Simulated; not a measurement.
Gas-phase electronic energies from the program, PBE0-D4/def2-TZVP geometries. CBS: MP2 limit from def2 TZ/QZ plus the TZ coupled-cluster correction, frozen cores. This one scheme is used for every species. Functionals use def2-TZVPP. B3LYP here is the variant with VWN-RPA as its local correlation; programs differ in this. One conformer a species, not always the lowest.

Reaction (silylene formation by 1,1-elimination): `O[SiH2]C[SiH](O)O` → `C[SiH2]O` + `O[Si]O`

```csv
level,ΔE (kcal/mol)
PBE-D4,34.8
ωB97X-V,38.7
B2PLYP,33.6
B3LYP,29.7
```

Question: What does CCSD(T)/CBS give? (Best estimate.)

Answer: The calculation gave: +37.2 kcal/mol. The listed levels differ from it by -2.4, 1.5, -3.6, -7.5 kcal/mol.

Largest T1 diagnostic among the species: 0.015.

From PBE to PBE0 (25 % exact exchange), in def2-TZVPP and without D4, ΔE moves by +4.5 kcal/mol. The D4 term adds +5.2 kcal/mol with B3LYP and +2.9 kcal/mol with PBE0; it sums over pairs of atoms, weighted by their polarisabilities, and B3LYP, whose exchange is more repulsive, gets the larger term.

CCSD(T)/CBS has its own doubt, a few kJ/mol and more with outer-core shells, so smaller differences from it don't rank the levels.

Wall times of runs on species here: PBE0-D4/def2-TZVP vibrational analysis (2 runs), 16 s to 2.1 min each. They ran on 2 threads (processor not recorded). Development build of the program.
